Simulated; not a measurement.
Values are calculated unless marked as measured or tabulated.
Coulomb parameter of the 4f shell of neutral thulium in the model configuration [Xe] 4f11 6s2 6p2, as a second difference U = [E(n + 0.5) + E(n - 0.5) - 2 E(n)] / (0.5)^2 with all orbitals relaxed. "Bare": the charge of the atom changes with n. "Screened": the 6p shell takes up the change at fixed total charge, which measures U(4f,4f) + U(6p,6p) - 2 U(4f,6p). Level of theory: scalar-relativistic Kohn-Sham, LDA (Slater exchange, Perdew-Wang correlation), spin-unpolarised, spherical densities, point nucleus (a radial shooting solver on a logarithmic mesh with Libxc functionals). Estimate both.

Answer. U(bare) = 17.115 eV, U(screened by 6p) = 10.790 eV, against the Slater integral F0(4f,4f) = 35.271 eV with frozen orbitals. The step up makes a negative ion, whose loosely bound charge lowers the bare value.

Run times: 5 timed runs behind this needed 0.25 to 0.33 s of wall time each (median 0.27 s), on one thread of Intel Xeon Platinum 8259CL. The hosts were shared with other jobs, which can slow a run.
